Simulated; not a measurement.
Species: Pb+. Configuration: [Hg] 6p1. Method: Dirac Kohn-Sham, PBE, spin-unpolarised, spherical densities, finite nucleus; open shells are shared between the two j in proportion to 2j + 1; Fermi nuclear charge, rms radius 5.5012 fm; computed with a radial shooting solver on a logarithmic mesh with Libxc functionals.

X-ray form factor f0, the Fourier transform of the density (f0(0) = 81):

| sin(theta)/lambda (1/angstrom) | f0 (electrons) |
|---|---|
| 0.05 | 79.980 |
| 0.1 | 77.271 |
| 0.15 | 73.602 |
| 0.2 | 69.582 |
| 0.25 | 65.566 |
| 0.3 | 61.723 |
| 0.4 | 54.800 |
| 0.5 | 48.952 |
| 0.6 | 44.054 |
| 0.8 | 36.298 |
| 1 | 30.235 |
| 1.25 | 24.308 |
| 1.5 | 20.060 |
| 2 | 15.330 |

Cost: the run behind this took 0.23 s on one thread (processor not recorded).
